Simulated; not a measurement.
Am12+, 83 electrons, occupied as [Hg] 5f1 6p2. Method: Dirac Kohn-Sham, PBE, spin-unpolarised, spherical densities, point nucleus; open shells are shared between the two j in proportion to 2j + 1; computed with a radial shooting solver on a logarithmic mesh with Libxc functionals.

Spin-orbit splittings of the eigenvalues, e(l+1/2) - e(l-1/2), with zeta = 2 splitting/(2l+1) and mean radii in bohr:

shell  occ.  splitting (eV)  zeta (eV)  <r> j=l-1/2  <r> j=l+1/2
2p        6            4499       2999      0.04332      0.05398
3p        6            1046      697.1       0.1314       0.1505
3d       10           208.0      83.19       0.1295       0.1351
4p        6           277.5      185.0       0.3013       0.3385
4d       10           50.48      20.19       0.3338       0.3447
4f       14           13.55      3.873       0.3305       0.3358
5p        6           70.12      46.74       0.6429       0.7170
5d       10           11.00      4.402       0.7805       0.8035
5f        1           2.022     0.5776       0.9770       0.9891
6p        2           19.00      12.67        1.294        1.417
6d        0           2.985      1.194        1.606        1.640

Time and hardware: the run behind this took 0.24 s of wall time on one thread (processor not recorded).
